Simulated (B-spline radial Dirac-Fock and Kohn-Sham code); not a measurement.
## How core holes in At⁷⁺ decay

System: the At⁷⁺ ion, [Xe] 4f14 5d10.

Model: a relativistic independent-particle model: LDA orbitals of the hole state, radiative multipoles to third order, Auger rates from the Coulomb interaction with a continuum orbital, Dirac-Fock energies. Program: a radial finite-basis atomic code.

Partial widths are in eV. Coster-Kronig decay leaves a hole in the same principal shell; its rates are the weakest part of the model, often 1.5 to 2.5 times too large and more for N holes. Holes without an open Auger channel, or with an unreliable SCF state, are not listed.

| hole | radiative | Auger | Coster-Kronig | total | fluorescence yield | lifetime (fs) |
| --- | --- | --- | --- | --- | --- | --- |
| K (1s) | 65.8 | 1.82 | 0 | 67.7 | 0.973 | 0.00973 |
| L1 (2s) | 1.63 | 2.11 | 11.2 | 14.9 | 0.110 | 0.0442 |
| L2 (2p1/2) | 2.84 | 3.02 | 0.796 | 6.65 | 0.427 | 0.0989 |
| L3 (2p3/2) | 2.46 | 4.19 | 0 | 6.64 | 0.370 | 0.0991 |
| M1 (3s) | 0.0685 | 1.40 | 16.5 | 18.0 | 0.00381 | 0.0366 |
| M2 (3p1/2) | 0.0772 | 1.51 | 11.8 | 13.4 | 0.00576 | 0.0491 |
| M3 (3p3/2) | 0.0839 | 1.99 | 7.35 | 9.43 | 0.00890 | 0.0698 |
| M4 (3d3/2) | 0.105 | 2.72 | 0 | 2.83 | 0.0371 | 0.233 |
| M5 (3d5/2) | 0.0983 | 2.89 | 0 | 2.98 | 0.0329 | 0.221 |
| N1 (4s) | 0.00306 | 0.267 | 8.09 | 8.36 | ? | ? |
| N2 (4p1/2) | 0.00437 | 0.293 | 12.1 | 12.4 | 0.000352 | 0.0531 |
| N3 (4p3/2) | 0.00294 | 0.328 | 5.82 | 6.15 | 0.000478 | 0.107 |
| N4 (4d3/2) | 0.00258 | 0.463 | 4.55 | 5.02 | 0.000515 | 0.131 |
| N5 (4d5/2) | 0.00212 | 0.516 | 4.14 | 4.66 | 0.000455 | 0.141 |
| N6 (4f5/2) | 4.41e-05 | 0.0845 | 0 | 0.0845 | 0.000521 | 7.79 |
| N7 (4f7/2) | 4.07e-05 | 0.0781 | 0 | 0.0781 | 0.000521 | 8.43 |

Problem. What are the fluorescence yield and the lifetime of the N1 (4s) hole?

Solution. The yield is the radiative width over the total, 0.000366, and the lifetime is ħ/Γ = 0.0787 fs.

Values without a named source are computed, but for edge energies of neutral atoms, which are taken from tables.
